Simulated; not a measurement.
Species: neutral lithium. Configuration: [He] 3d1 (not the ground configuration). Calculated with a radial shooting solver on a logarithmic mesh with Libxc functionals: scalar-relativistic Kohn-Sham, PBEsol, spin-polarised, spherical densities, point nucleus; open shells are filled with parallel spins first.

Local quantities along the radius. ELF = 1/(1 + alpha^2) is the electron localisation function; alpha = (tau - tau_W)/tau_unif compares the Pauli kinetic energy density with that of the uniform gas (summed over spins). tau is taken from the large components.

r (bohr)    ELF       alpha
0.02705   1.000   2.965e-10
0.03439   1.000   5.111e-10
0.04372   1.000   8.968e-10
0.05557   1.000   1.609e-09
0.07065   1.000   2.971e-09
0.08981   1.000   5.687e-09
0.1151    1.000   1.167e-08
0.1463    1.000   2.484e-08
0.186     1.000   5.685e-08
0.2364    1.000   1.427e-07
0.3006    1.000   4.015e-07
0.3821    1.000   1.303e-06
0.4858    1.000   5.048e-06
0.6175    1.000  0.00002435
0.785     1.000   0.0001542
0.998     1.000    0.001369
1.269     1.000     0.01843
1.613     0.856      0.4100
2.05      0.005       14.87
2.606     0.000       139.5
3.313     0.001       38.90
4.212     0.004       16.33
5.398     0.014       8.282
6.862     0.040       4.925
8.723     0.076       3.488
11.09     0.088       3.222
14.1      0.045       4.617
17.92     0.010       9.942
22.78     0.001       32.47

Self-consistent cycle (total energy in hartree, residual of the potential): 1: -7.252483, 2e-01; 2: -7.254250, 2e-01; 3: -7.255900, 1e-02; 4: -7.255915, 1e-02; 5: -7.255930, 5e-03; 6: -7.255933, 4e-03; 7: -7.255935, 2e-03; 8: -7.255936, 1e-03; 9: -7.255936, 5e-04; 10: -7.255936, 5e-04; 11: -7.255936, 4e-04; 12: -7.255936, 3e-04; 13: -7.255936, 7e-05; 14: -7.255936, 3e-05; 15: -7.255936, 1e-05; 16: -7.255936, 2e-06; 17: -7.255936, 6e-07; 18: -7.255936, 1e-07; 19: -7.255936, 4e-08; 20: -7.255936, 2e-08; 21: -7.255936, 1e-08; 22: -7.255936, 1e-09.

The calculation behind this took 0.1 s on one thread (processor not recorded).
